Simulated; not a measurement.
U88+, configuration [He] 2s2.

Calculated with a radial shooting solver on a logarithmic mesh with Libxc functionals: scalar-relativistic Kohn-Sham, exchange-only LDA, spin-polarised, spherical densities, point nucleus.

Energy parts (hartree):
| part | energy |
|---|---|
| total | -12046.4093 |
| kinetic | 15999.7805 |
| electron-nucleus | -28231.8278 |
| Hartree | 267.8690 |
| exchange | -82.2309 |

Orbitals (lengths in bohr, moments of r in powers of bohr; r(90%) holds 90 % of the orbital's charge):
orbital,occ.,eigenvalue (hartree),r(90%),<r^2>,<1/r>,<r>
1s,2,-4715.266,0.0252,0.0002595,123.3,0.01360
2s,2,-1187.709,0.0861,0.003635,30.15,0.05534

The highest occupied level is 2s at -32319 eV. The density falls to 0.001 e/bohr^3 at r = 0.23 bohr. For comparison, the ionisation energy in NIST's Atomic Spectra Database is 32400 eV (theoretical). In exact Kohn-Sham theory the highest level is minus the ionisation energy; the functional's error, spin-orbit coupling or QED terms that a run lacks, the filling of open shells and the uncertainty of a tabulated value can all part the two. Summed over all electrons, <r^2> = 0.007788 bohr^2, which gives a Langevin (diamagnetic) susceptibility term of -0.00617 x 10^-6 cm^3/mol.

Beside tabulated values, note that scalar-relativistic runs lack spin-orbit coupling.

Timing: the calculation behind this took 0.06 s (wall time) on one thread (processor not recorded).
